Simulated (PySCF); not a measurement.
What each rung costs, and what it gives

Saddle point of CH5BFN, singlet (CH₅BFN ([CH3][B]([NH2])[F]) → BNHF ([NH][B][F]) + CH₄; bonds formed: C2–H4; bonds broken: B1–C2, N3–H4), PBE0-D4/def2-TZVP structure:

B1  (-0.781, -0.314, -0.042)
C2  (0.635, 0.841, 0.034)
N3  (-0.314, -1.558, -0.018)
H4  (0.627, -0.440, 0.035)
F5  (-1.882, 0.428, -0.100)
H6  (1.718, 0.671, 0.090)
H7  (0.451, 1.402, -0.880)
H8  (0.357, 1.401, 0.925)
H9  (-0.812, -2.433, -0.044)
(Å)

Barriers are electronic and count from the start structure reached by relaxing down the imaginary mode.

Program: PySCF 2.14 with density fitting (its default auxiliary sets; JK sets also for MP2 and CCSD(T)). Basis: as named in each row. Cores are frozen in the correlated methods. B3LYP uses VWN-RPA correlation. Extrapolation: Hartree–Fock as exp(−7.88 √X), correlation as X^−2.97.

Times are rough, for one single point on 4 threads of a shared host (Intel Xeon).

The estimate by CCSD(T) at an estimated basis limit (MP2 extrapolated from triple and quadruple zeta, plus CCSD(T) − MP2 in triple zeta) is 3.694 eV.

```json
{"method": "HF", "basis": "STO-3G", "time (s)": "under 1", "barrier (eV)": "6.394", "method less estimate": "2.700"}
{"method": "B3LYP-D4", "basis": "6-31G", "time (s)": "3", "barrier (eV)": "4.071", "method less estimate": "0.378"}
{"method": "MP2", "basis": "def2-QZVPP", "time (s)": "3", "barrier (eV)": "3.613", "method less estimate": "-0.081"}
{"method": "PBE0-D4", "basis": "def2-SVP", "time (s)": "3", "barrier (eV)": "3.587", "method less estimate": "-0.107"}
{"method": "PBE-D4", "basis": "def2-SVP", "time (s)": "4", "barrier (eV)": "3.306", "method less estimate": "-0.388"}
{"method": "SPW92", "basis": "def2-TZVPP", "time (s)": "6", "barrier (eV)": "3.192", "method less estimate": "-0.502"}
{"method": "PBE0-D4", "basis": "def2-TZVPP", "time (s)": "7", "barrier (eV)": "3.580", "method less estimate": "-0.113"}
{"method": "B3LYP-D4", "basis": "def2-TZVPP", "time (s)": "7", "barrier (eV)": "3.661", "method less estimate": "-0.033"}
{"method": "BHLYP-D4", "basis": "def2-TZVPP", "time (s)": "7", "barrier (eV)": "3.961", "method less estimate": "0.267"}
{"method": "CCSD(T)", "basis": "def2-SVP", "time (s)": "7", "barrier (eV)": "3.798", "method less estimate": "0.104"}
{"method": "PBE-D4", "basis": "def2-TZVPP", "time (s)": "9", "barrier (eV)": "3.323", "method less estimate": "-0.371"}
{"method": "r2SCAN-D4", "basis": "def2-TZVPP", "time (s)": "14", "barrier (eV)": "3.518", "method less estimate": "-0.176"}
{"method": "CCSD(T)", "basis": "def2-TZVPP", "time (s)": "160", "barrier (eV)": "3.724", "method less estimate": "0.030"}
{"method": "wB97M-V", "basis": "def2-TZVPP", "time (s)": "170", "barrier (eV)": "3.671", "method less estimate": "-0.023"}
```

All methods are single points on the PBE0-D4 structures.

The T1 diagnostic stays at or below 0.014.

Labels in which every atom is bracketed show which atoms are joined, not bond orders.
